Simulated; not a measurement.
Results at the PBE0-D4/def2-TZVP geometry: HOMO energy (PBE0/def2-TZVPP) -7.43 eV; HOMO energy (B3LYP/def2-TZVPP) -7.19 eV; LUMO energy (ωB97M-V/def2-TZVPP) 0.20 eV.

Each molecule was computed in one conformer, which needn't be the lowest.

(1) Which molecule gave them?
A. `C[CH2][AlH][I]`
B. `NCBO`
C. `CC1(F)C=N1`
D. `O[Si]1(F)O[SiH2]1`

Answers

(1) A. The others give `NCBO`: -7.39, -7.17, 1.88; `CC1(F)C=N1`: -7.88, -7.68, 1.37; `O[Si]1(F)O[SiH2]1`: -7.21, -7.02, 0.70.

B3LYP here is the variant with VWN-RPA as its local correlation; programs differ in this.

Wall times of runs on species here: PBE0-D4/def2-TZVP vibrational analysis (2 runs), 1.9 to 2.6 min each. They ran on 2 threads of Arm Neoverse V1 or Intel Xeon Platinum 8488C. Shared hosts; development build.
